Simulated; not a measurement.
Reactions of CH₅FO₂Si (`CO[SiH](O)F`).

Gas-phase electronic energies from the program, PBE0-D4/def2-TZVP geometries. CBS: MP2 limit from def2 TZ/QZ plus the TZ coupled-cluster correction, frozen cores. This one scheme is used for every species. Functionals use def2-TZVPP. No spin–orbit coupling; open shells (•) take unrestricted orbitals. def2 core potentials past Kr. For Br, Zr outer-core shells are correlated without core-valence functions, which leaves a few kJ/mol of doubt a bond. Scalar relativity is left out up to krypton. One conformer a species, not always the lowest.

```csv
reaction,MP2/CBS(def2) (kcal/mol),HF/CBS(def2) (kcal/mol),r2SCAN-D4 (kcal/mol),CCSD(T)/CBS(def2) (kcal/mol)
`CO[SiH](O)F` + H₂S → `CO[SiH](O)S` + H–F,21.5,30.2,23.4,22.8
`CO[SiH](O)F` + `O[SiH2]F` → `CO[SiH](F)O[SiH2]F` + H₂O,-4.4,-4.4,-3.2,-4.6
`CO[SiH](O)F` → `OC(O)(F)[SiH3]`,116.9,118.2,107.9,112.4
`CO[SiH](O)F` + H₂O → `CO[SiH](O)O` + H–F,10.2,12.7,11.0,10.6
`CO[SiH](O)F` → H–F + `CO[Si]O`,72.7,76.7,73.8,70.1
`CO[SiH](O)F` + NH₃ → `N[SiH](O)F` + CH₃OH,11.4,12.4,11.5,11.4
`CO[SiH](O)F` + `COB(O)Br` → `COB(Br)OC` + `O[SiH](O)F`,-1.4,-0.4,-0.6,-1.3
`CO[SiH](O)F` + `[OH][Zr]([OH])([Cl])[c]1ccccc1` → `C[O][Zr]([OH])([Cl])[c]1ccccc1` + `O[SiH](O)F`,-3.6,-2.4,-3.2,-3.2
`CO[SiH](O)F` + `[CH3]`• → `CO[Si](O)F`• + CH₄,-10.5,-1.2,-9.8,-8.4
`CO[SiH](O)F` + CH₃SH → `CO[SiH](F)SC` + H₂O,11.1,19.1,12.5,12.1
```

Largest T1 diagnostic: 0.015, for `C[O][Zr]([OH])([Cl])[c]1ccccc1`.

Wall times of runs on species here (2 to 20 atoms): PBE0-D4/def2-TZVPP single point (23 runs), 0.15 to 6.5 s each on 2 to 4 threads, plus one NVIDIA H100 GPU for 5 of the runs; PBE0-D4/def2-TZVP vibrational analysis (17 runs), 0.8 s to 2.6 min each on 2 to 4 threads, plus one NVIDIA H100 GPU for one of the runs. They ran on various AMD EPYC, Arm Neoverse and Intel Xeon processors (where recorded). Some hosts and some GPUs were shared with other jobs. The program was a development build.
